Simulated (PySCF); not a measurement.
Compound: C₂H₉AsGaNO.
Atom-mapped SMILES: `[CH3:1][C:2](=[O:3])[NH:4][GaH2-:5][AsH3+:6]` (hydrogens: H7, H8, H9 on C1; H10 on N4; H11, H12 on Ga5; H13, H14, H15 on As6)

All values: PBE0/pcSseg-1 and wB97X-D/def2-SVPD (PySCF, non-relativistic), on one gas-phase PBE0-D3(BJ)/def2-SVP geometry that isn't relaxed in the solvent. The solvent is an IEF-PCM continuum (Bondi radii, 1.10 Å for H, scaled by 1.2). Only the electrostatic response of the medium enters. Spin–orbit coupling is left out although an atom past zinc is present.

Gas phase at PBE0/pcSseg-1: HOMO -7.15 eV, LUMO -0.04 eV, dipole 1.04 D.

Question: What does the continuum do to the energy, the frontier levels and the dipole at PBE0/pcSseg-1 in chloroform and water?

Answer: 
| solvent | ε | E(solvent) − E(gas) (kcal/mol) | polarisation term (kcal/mol) | distortion of the solute (kcal/mol) | HOMO (eV) | LUMO (eV) | dipole (D) |
| --- | --- | --- | --- | --- | --- | --- | --- |
| chloroform | 4.711 | -5.19 | -5.76 | 0.57 | -7.16 | 0.15 | 1.20 |
| water | 78.36 | -7.37 | -8.57 | 1.20 | -7.20 | 0.20 | 1.26 |

The polarisation term is half the interaction of the solute with the surface charges that it induces; the rest is the cost of distorting the solute's density. The sum is the electrostatic part of solvation alone. From chloroform to water the lowering changes by a factor 1.42, Onsager's factor (ε − 1)/(2ε + 1) by 1.38 and ε itself by 16.6.

Question: Which radius a makes the point-dipole formula ΔE = −[(ε − 1)/(2ε + 1)]·μ²/a³ give the value in water, with the gas-phase dipole?

Answer: μ = 0.408 au and |ΔE| = 0.01175 Eh give a = 1.01 Å; the farthest nucleus lies 3.85 Å from the centroid of the nuclei, so such a sphere wouldn't even hold the nuclei. The formula assumes a rigid point dipole at the centre of a sphere.

Question: Which Mulliken charges (PBE0/pcSseg-1) respond most in chloroform (means over atoms taken as equivalent)?

Answer: 
| atoms | environment | gas (e) | solvent (e) | change |
| --- | --- | --- | --- | --- |
| Ga5 | gallium bonded to As, N and 2 H | +0.653 | +0.704 | +0.051 |
| H11/H12 | hydrogen on gallium | -0.139 | -0.181 | -0.042 |
| O3 | amide oxygen | -0.523 | -0.548 | -0.025 |
| H10 | amide N–H hydrogen | +0.194 | +0.214 | +0.020 |
| C2 | amide carbonyl carbon | +0.403 | +0.390 | -0.013 |
| H13/H14/H15 | hydrogen on arsenic | +0.088 | +0.096 | +0.008 |

Question: Which Mayer bond orders change most in chloroform?

Answer: 
| bond | length (Å) | gas | solvent | change |
| --- | --- | --- | --- | --- |
| Ga5–As6 | 2.543 | 0.405 | 0.436 | +0.031 |
| Ga5–H11 | 1.573 | 0.927 | 0.911 | -0.016 |
| C2–O3 | 1.236 | 1.722 | 1.708 | -0.014 |
| Ga5–H12 | 1.573 | 0.930 | 0.916 | -0.014 |
| N4–Ga5 | 1.934 | 0.574 | 0.587 | +0.013 |
| C2–N4 | 1.342 | 1.284 | 1.294 | +0.010 |
| C1–C2 | 1.514 | 1.001 | 1.008 | +0.007 |
| N4–H10 | 1.014 | 0.919 | 0.912 | -0.007 |

Question: How do the nuclear quadrupole coupling constants eQVzz/h respond in chloroform?

Answer: 
| nucleus | Q (barn) | gas (MHz) | solvent (MHz) | η gas | η solvent |
| --- | --- | --- | --- | --- | --- |
| 17O at O3 | -0.0256 | 8.31 | 8.30 | 0.37 | 0.39 |
| 14N at N4 | 0.02044 | -2.99 | -2.82 | 0.75 | 0.75 |
| 69Ga at Ga5 | 0.171 | 82.68 | 78.01 | 0.78 | 0.76 |
| 75As at As6 | 0.314 | -138.65 | -131.56 | 0.30 | 0.30 |

Gas phase at wB97X-D/def2-SVPD: HOMO -9.05 eV, LUMO 1.37 eV, dipole 0.93 D.

Question: What does the continuum do to the energy, the frontier levels and the dipole at wB97X-D/def2-SVPD in chloroform?

Answer: 
```csv
solvent,ε,E(solvent) − E(gas) (kcal/mol),polarisation term (kcal/mol),distortion of the solute (kcal/mol),HOMO (eV),LUMO (eV),dipole (D)
chloroform,4.711,-5.24,-5.90,0.66,-9.07,1.56,1.06
```

Question: How does the static polarisability (wB97X-D/def2-SVPD, frozen core, with the continuum's full static response) change?

Answer: 
| medium | isotropic (au) | principal values (au) | ⟨r²⟩ of the electrons (bohr²) |
| --- | --- | --- | --- |
| gas | 100.9 | 81.4, 107.0, 114.3 | 1520.8 |
| chloroform | 128.2 | 106.3, 135.0, 143.4 | 1520.0 |

The isotropic value in chloroform is 1.27 times the gas-phase one; no cavity-field correction is applied. ⟨r²⟩ is taken about the centre of nuclear charge.

Shape of the structure used: `[CH3:1][C:2](=[O:3])[NH:4][GaH2-:5][AsH3+:6]`: C1–C2–N4–Ga5 180°, C2–N4–Ga5–As6 10°.

Note: wB97X-D ran without an empirical dispersion term, which enters the total energy and its gradient alone.

Wall-clock times with 15 atoms in the input: PBE0/pcSseg-1 NMR shielding (3 runs), 38 to 60 s each; TDDFT wB97X-D/def2-SVPD (2 runs), 58 s to 4.3 min each. They ran on one thread of Intel Xeon at 2.8 GHz. This isn't a like-for-like benchmark. The hosts were shared with other jobs, which can slow a run.
